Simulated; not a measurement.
All-electron atom: the mercury ion Hg3+ in [Kr] 4d10 4f14 5s1 5p6 5d9 6d1 (not the ground configuration). Method: Dirac Kohn-Sham, PBE, spin-unpolarised, spherical densities, finite nucleus; open shells are shared between the two j in proportion to 2j + 1; Fermi nuclear charge, rms radius 5.4648 fm; computed with a radial shooting solver on a logarithmic mesh with Libxc functionals.

Normalised radial functions P(r) = r R(r) (large component), r in bohr:

```
   r/bohr * 4f7/2, o 6d5/2 (the largest magnitude, 1.48, reaches the edge; | marks zero, & curves that meet)
 0.003498                             &
 0.005608                             &
  0.00892                             &
   0.0143                             &
  0.02274                             &
  0.03646                             *o
  0.05845                             |&
  0.09297                             | o *
    0.149                             |o         *
   0.2389                           o |                     *
     0.38                          o  |                          *
   0.6093                             | o                 *
    0.969                             |    o  *
    1.553                             |&
    2.491                     o       *
    3.961                   o         *
     6.35                         o   *
     10.1                             &
```

4f7/2: eigenvalue -141.10 eV, 0 radial nodes, <r> = 0.484 bohr, 90 % of the charge inside 0.773 bohr. 6d5/2: eigenvalue -16.186 eV, 3 radial nodes at r = 0.191, 0.540, 1.64 bohr, <r> = 3.75 bohr, 90 % of the charge inside 5.37 bohr.

Cost: the run behind this took 0.24 s on one thread (processor not recorded).
